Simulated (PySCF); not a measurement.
**NMR parameters of [RuCp(CO)2(CNH)]+**

[RuCp(CO)2(CNH)]+, [C8H6NO2Ru]+, point group C1.

Cartesian coordinates in Å; atom numbers follow the order of the lines, from 1:
```xyz
18

Ru    0.086    0.232   -0.434
C     0.818   -0.955    1.310
C    -0.610   -0.966    1.335
C    -1.072    0.369    1.478
C     0.082    1.223    1.570
C     1.238    0.407    1.477
H     1.469   -1.826    1.248
H    -1.242   -1.850    1.246
H    -2.113    0.684    1.550
H     0.070    2.303    1.719
H     2.269    0.756    1.526
C     1.643    0.418   -1.506
O     2.596    0.534   -2.109
C    -0.785    1.652   -1.349
O    -1.314    2.518   -1.856
C    -0.642   -1.069   -1.682
N    -1.084   -1.866   -2.404
H    -1.466   -2.547   -3.040
```

Total charge +1.

GIAO calculations in PySCF 2.14 on the PBE0-D3(BJ)/def2-SVP structure: isolated species, scalar relativity only through the core potential, equivalent atoms averaged; basis pcSseg-1 (def2-TZVP on Ru).

(1) Give the isotropic shieldings (ppm) with PBE0, wB97X-D.

(2) And the chemical shifts, against references computed in the same way?

(3) Which part of the shielding of O13/O15 depends on the functional?

Results:

(1) 
| atoms | environment | PBE0 | wB97X-D |
| --- | --- | --- | --- |
| O13/O15 | oxygen bonded to C | -103.5 | -106.7 |
| N17 | nitrogen bonded to C, H | 75.4 | 71.2 |
| C12/C14 | carbon bonded to O, Ru | -30.7 | -33.1 |
| C16 | carbon bonded to N, Ru | 15.5 | 13.2 |
| C2/C3/C4/C5/C6 | carbon bonded to 2 C, Ru, H | 90.0 | 90.4 |
| H7/H8/H9/H10/H11 | hydrogen on a carbon bonded to 2 C, Ru | 25.66 | 25.83 |
| H18 | hydrogen on a nitrogen bonded to C | 26.23 | 26.33 |
| HOMO–LUMO gap (eV) | – | 6.57 | 10.09 |

(2) 
```
           atoms  nucleus, reference   PBE0  wB97X-D
         O13/O15            ¹⁷O, H2O  438.0    439.9
             N17            ¹⁵N, NH3  190.3    192.7
         C12/C14            ¹³C, TMS  215.1    217.7
             C16            ¹³C, TMS  168.9    171.3
  C2/C3/C4/C5/C6            ¹³C, TMS   94.4     94.2
H7/H8/H9/H10/H11             ¹H, TMS   5.61     5.55
             H18             ¹H, TMS   5.04     5.05
```

(3) Diamagnetic: PBE0 399, wB97X-D 400 ppm; paramagnetic: PBE0 -502, wB97X-D -506 ppm. The diamagnetic part, set mainly by inner electrons, hardly moves; the paramagnetic part goes with low-lying magnetically allowed excitations and carries the spread.

Ru is described by an effective core potential, so it has no shielding of its own here; spin–orbit effects on the atoms bonded to it, which can be large, are absent, and the values of these neighbours are rough. The averaged C atoms aren't alike in the static structure (σ from 79 to 100 ppm); the average presumes fast exchange among these sites. Unscaled 17O shifts of doubly bonded oxygen tend to come out too high, by tens of ppm or more. Experimental scales use liquid or dissolved standards, which lie at an offset from isolated NH3 (liquid NH3: subtract about 20 ppm) and H2O (liquid H2O: subtract about 36 ppm). Unscaled 15N shifts of sp2 nitrogen come out 20 to 40 ppm too high even then.

Wall times with 18 atoms in the input: PBE0/pcSseg-1 Ru:def2-TZVP NMR shielding, 3.4 min; wB97X-D/pcSseg-1 Ru:def2-TZVP NMR shielding, 3.5 min. They ran on one thread of AMD EPYC. The times give a sense of scale, and aren't a controlled comparison. The hosts were shared with other jobs, which can slow a run.
